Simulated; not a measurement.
Reactions of CH₄ClGeNO, SMILES `N[C](=O)[GeH2][Cl]`.

Program: an electronic-structure code. Geometries: PBE0-D4/def2-TZVP. ΔE: electronic, gas phase. CCSD(T)/CBS adds triple-zeta CCSD(T) − MP2 to the extrapolated MP2 energy (def2 sets, frozen cores). This one scheme is used for every species. For Ge outer-core shells are correlated without core-valence functions, which leaves a few kJ/mol of doubt a bond. Scalar relativity is left out up to krypton. One conformer a species, not always the lowest.

Q: Order these by ΔE at CCSD(T)/CBS, lowest first. (Estimate.)
A. `N[C](=O)[GeH2][Cl]` + H₂ → `NC=O` + `[Cl][GeH3]`
B. `N[C](=O)[GeH2][Cl]` + `CCCCSC` → `C[S][GeH2][Cl]` + `CCCCC(N)=O`
C. `N[C](=O)[GeH2][Cl]` + H₂S → `[SH][GeH2][Cl]` + `NC=O`

A: B (-87.6 kJ/mol), C (-57.5 kJ/mol), A (-27.1 kJ/mol).

Largest T1 diagnostic: 0.016, for `NC=O`.

Wall-clock times of runs on species here: PBE0-D4/def2-TZVP relaxation (9 runs), 0.15 to 36 s each. They ran on 2 to 4 threads of various AMD EPYC and Arm Neoverse processors (where recorded), plus one NVIDIA H100 GPU for 2 of the runs. Some shared hosts and GPUs; development build.
